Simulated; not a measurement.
C2H6B, doublet, at a GFN2-xTB geometry; PBE0/def2-SVP.

Starting point, a job that works:

The program was given this input:
Input:
```yaml
crystal:
  periodic: [false, false, false]
  atoms:
    - {symbol: C, position_ang: [1.37748544, -0.08453153, 0.14048362]}
    - {symbol: B, position_ang: [0.02649544, 0.29523667, -0.54583626]}
    - {symbol: C, position_ang: [-1.38643265, -0.01516650, 0.04383900]}
    - {symbol: H, position_ang: [1.60841259, -1.11719610, -0.13034565]}
    - {symbol: H, position_ang: [2.24036755, 0.51069630, -0.15720758]}
    - {symbol: H, position_ang: [1.31883806, -0.05461498, 1.23178911]}
    - {symbol: H, position_ang: [-1.40860248, -0.94562308, 0.61746017]}
    - {symbol: H, position_ang: [-2.19971890, -0.05775153, -0.68020086]}
    - {symbol: H, position_ang: [-1.63809079, 0.78649418, 0.74175039]}
basis:
  gaussian:
    orbitals: def2-SVP
hamiltonian:
  xc: pbe0
magnetization: {spin_polarized: true, initial_magnetization: 1}
```

It converges to -104.38624 Eh.

Edit:
```diff
 crystal:
-  periodic: [false, false, false]
+  periodic: [true, true, true]
   atoms:
```

Problem. What does the program do after this edit?

Solution. periodic was left true beside a Gaussian basis. The program stops before any SCF cycle: `Error: YAML parse error: error: line 2 column 3: crystal: missing field 'lattice' (a structure is typed as 'lattice' and 'atoms', a molecule's as 'atoms' in Å alone, or read from a run's directory, 'checkpoint')`.

Edit:
```diff
 crystal:
-  periodic: [false, false, false]
   atoms:
```

Problem. Predict the outcome of the edited job.

Solution. periodic was left out. The program stops before any SCF cycle: `Error: YAML parse error: error: line 2 column 3: crystal: missing field 'lattice' (a structure is typed as 'lattice' and 'atoms', a molecule's as 'atoms' in Å alone, or read from a run's directory, 'checkpoint')`.

Edit:
Input:
```diff
   atoms:
-    - {symbol: C, position_ang: [1.37748544, -0.08453153, 0.14048362]}
-    - {symbol: B, position_ang: [0.02649544, 0.29523667, -0.54583626]}
-    - {symbol: C, position_ang: [-1.38643265, -0.01516650, 0.04383900]}
-    - {symbol: H, position_ang: [1.60841259, -1.11719610, -0.13034565]}
-    - {symbol: H, position_ang: [2.24036755, 0.51069630, -0.15720758]}
-    - {symbol: H, position_ang: [1.31883806, -0.05461498, 1.23178911]}
-    - {symbol: H, position_ang: [-1.40860248, -0.94562308, 0.61746017]}
-    - {symbol: H, position_ang: [-2.19971890, -0.05775153, -0.68020086]}
-    - {symbol: H, position_ang: [-1.63809079, 0.78649418, 0.74175039]}
+    - {symbol: C, position_ang: [2.60307022, -0.15974144, 0.26547557]}
+    - {symbol: B, position_ang: [0.05006913, 0.55791645, -1.03148104]}
+    - {symbol: C, position_ang: [-2.61997800, -0.02866053, 0.08284370]}
+    - {symbol: H, position_ang: [3.03945929, -2.11119466, -0.24631758]}
+    - {symbol: H, position_ang: [4.23368109, 0.96507614, -0.29707927]}
+    - {symbol: H, position_ang: [2.49224274, -0.10320735, 2.32774406]}
+    - {symbol: H, position_ang: [-2.66187291, -1.78696864, 1.16683061]}
+    - {symbol: H, position_ang: [-4.15686627, -0.10913457, -1.28539334]}
+    - {symbol: H, position_ang: [-3.09554296, 1.48625860, 1.40170509]}
 basis:
```

Problem. What does the program do after this edit?

Solution. Coordinates in bohr were typed under position_ang. The run ends without an error, but with the wrong result: -103.29913 Eh against -104.38624 Eh for the correct input (682.2 kcal/mol). Signs: <S^2> 2.76 in place of 0.75.

Edit:
```diff
-    - {symbol: H, position_ang: [1.31883806, -0.05461498, 1.23178911]}
+    - {symbol: H, position_ang: [1.35989123, -0.07555656, 0.46787527]}
```

Problem. What does the program do after this edit?

Solution. Two atoms were placed far too close. The run ends without an error, but with the wrong result: -101.49567 Eh against -104.38624 Eh for the correct input (2.89 Eh).
